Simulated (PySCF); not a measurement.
Someone meant to run CASSCF(10,9)/STO-3G in PySCF on CH$_{4}$Cl$_{2}$OSn (SMILES [CH3][Sn]([OH])([Cl])[Cl]), singlet, at a GFN2-xTB geometry (such geometries of metal compounds can be far from the true shape) (all electrons, no relativity).

PySCF was given this input:
```python
from pyscf import gto, scf, mcscf
import numpy

mol = gto.M(
    atom='''
C     2.152855   -1.021226   -0.087139
Sn    0.130576   -0.191007   -0.074558
O    -1.015289   -1.493100   -1.024894
Cl   -0.139874    1.815721   -1.199443
Cl   -0.844585    0.089135    2.009649
H     2.350232   -1.437528    0.893205
H     2.843848   -0.218913   -0.317325
H     2.172863   -1.789748   -0.849810
H    -1.954769   -1.313847   -1.049672
''',
    basis='sto-3g',
    charge=0,
    spin=0,
    verbose=4,
)

mf = scf.RHF(mol)
mf.kernel()
mc = mcscf.CASSCF(mf, 9, 11)
mc.fix_spin_(ss=0.0)
mc.kernel()
occ = numpy.linalg.eigvalsh(mc.fcisolver.make_rdm1(mc.ci, mc.ncas, mc.nelecas))[::-1]
ss = mc.fcisolver.spin_square(mc.ci, mc.ncas, mc.nelecas)[0]
print('natural occupations', occ.round(4), ' <S^2>', round(ss, 4))
```

It wrote (shortened):

```
******** <class 'pyscf.scf.hf.RHF'> ********
method = RHF
initial guess = minao
damping factor = 0
level_shift factor = 0
DIIS = <class 'pyscf.scf.diis.CDIIS'>
diis_start_cycle = 1
diis_space = 8
diis_damp = 0
SCF conv_tol = 1e-09
SCF conv_tol_grad = None
SCF max_cycles = 50
direct_scf = True
direct_scf_tol = 1e-13
Set gradient conv threshold to 3.16228e-05
Initial guess from minao.
init E= -6968.67104114883
  HOMO = -0.607203768464157  LUMO = -0.251510687516668  gap/eV = 9.67890
cycle= 1 E= -6986.10161609143  delta_E= -17.4  |g|= 0.505  |ddm|= 3.56
  HOMO = -0.210635063255052  LUMO = 0.23539329313839  gap/eV = 12.13705
cycle= 2 E= -6986.20382593519  delta_E= -0.102  |g|= 0.154  |ddm|= 1.02
  HOMO = -0.353883374771274  LUMO = 0.240877024495435  gap/eV = 16.18425
cycle= 3 E= -6986.21383914017  delta_E= -0.01  |g|= 0.037  |ddm|= 0.303
  HOMO = -0.355317468241006  LUMO = 0.231721016766642  gap/eV = 15.97413
cycle= 4 E= -6986.21477866904  delta_E= -0.00094  |g|= 0.00636  |ddm|= 0.102
  HOMO = -0.355917147209558  LUMO = 0.231510645925524  gap/eV = 15.98472
cycle= 5 E= -6986.21481826043  delta_E= -3.96e-05  |g|= 0.00128  |ddm|= 0.0246
  HOMO = -0.356060036282831  LUMO = 0.231448034461567  gap/eV = 15.98691
cycle= 6 E= -6986.21481977782  delta_E= -1.52e-06  |g|= 0.000268  |ddm|= 0.0048
  HOMO = -0.356070268605351  LUMO = 0.231469993510659  gap/eV = 15.98778
cycle= 7 E= -6986.21481983198  delta_E= -5.42e-08  |g|= 8.75e-05  |ddm|= 0.000765
  HOMO = -0.356054893340834  LUMO = 0.231480273561238  gap/eV = 15.98765
cycle= 8 E= -6986.21481983989  delta_E= -7.91e-09  |g|= 2.22e-05  |ddm|= 0.000358
  HOMO = -0.356054751226851  LUMO = 0.231481100591592  gap/eV = 15.98766
cycle= 9 E= -6986.21481984043  delta_E= -5.4e-10  |g|= 3.84e-06  |ddm|= 9.8e-05
  HOMO = -0.356054186635531  LUMO = 0.23148141470151  gap/eV = 15.98766
Extra cycle  E= -6986.21481984039  delta_E= 4e-11  |g|= 1.79e-06  |ddm|= 9.88e-06
converged SCF energy = -6986.21481984039
Traceback (most recent call last):
  File "input.py", line 26, in <module>
  File "site-packages/pyscf/mcscf/mc1step.py", line 870, in kernel
  File "site-packages/pyscf/mcscf/casci.py", line 875, in check_sanity
  File "site-packages/pyscf/mcscf/casci.py", line 825, in ncore
AssertionError
```

**Question.** What went wrong, and how is it mended?

**Answer.** The active electrons leave an odd number for the core. The run stops with an error: `AssertionError`. Mend: 10 active electrons.
```diff
 mf.kernel()
-mc = mcscf.CASSCF(mf, 9, 11)
+mc = mcscf.CASSCF(mf, 9, 10)
 mc.fix_spin_(ss=0.0)
```
The mended run converges to -6986.28666 Eh.
